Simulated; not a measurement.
The gradient vanishes at this geometry of ClH2Si (charge -1), reached from a start meant as [SiH2Cl]−, here in pieces H2Si + Cl (point group Cs).

```xyz
4

Si    -0.5153     0.0000    -0.3658
Cl    -0.2520     0.0000     2.5185
H     -0.2419     0.0000    -1.9674
H      1.0092     0.0000    -0.1853
```
Charge -1, spin multiplicity 1.

### Question
Minimum or saddle, according to PBE/def2-TZVPD, restricted?

### Answer
First-order saddle, 692i cm⁻¹. Harmonic wavenumbers (cm⁻¹): 692i, 124, 366, 985, 1578, 1968. The lowest imaginary mode moves mainly H3. Stepping along it and relaxing lowers the energy by 170.5 kJ/mol: it rearranges (formed Si1–Cl2), and the centre is pyramidal, angles summing to 281°, SMILES [SiH2-]Cl, and the point group is then Cs (minimum). At the first point: Which piece holds the charge is not read from the run.
